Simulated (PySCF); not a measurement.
CrO₃, charge +1, doublet, geometry from GFN2-xTB of the parent state (such geometries of metal compounds can be far from the true shape) (a state made from the parent by changing its charge; the spin is typed, not shown lowest).

PySCF was given this input:
```python
from pyscf import gto, scf, dft

mol = gto.M(
    atom='''
Cr   -0.000000   -0.000000   -0.000000
O    -1.070771   -1.118354   -0.130168
O    -0.057295    1.242586   -0.931078
O     1.128066   -0.124232    1.061247
''',
    basis='3-21g',
    charge=1,
    spin=1,
    verbose=5,
)

mf = dft.ROKS(mol)
mf.xc = 'blyp'
mf.kernel()
```

### Question
What is the computed total energy (BLYP/3-21G (PySCF))?

### Answer
-1263.4899 Eh

### Question
Give the number of basis functions at the level BLYP/3-21G.

### Answer
54

### Question
Predict the Mulliken (on the basis functions themselves) charges in atom order from BLYP/3-21G.

### Answer
Cr1 1.36, O2 -0.12, O3 -0.12, O4 -0.12

These values belong to the state on which the SCF converged, which isn't shown to be the lowest.
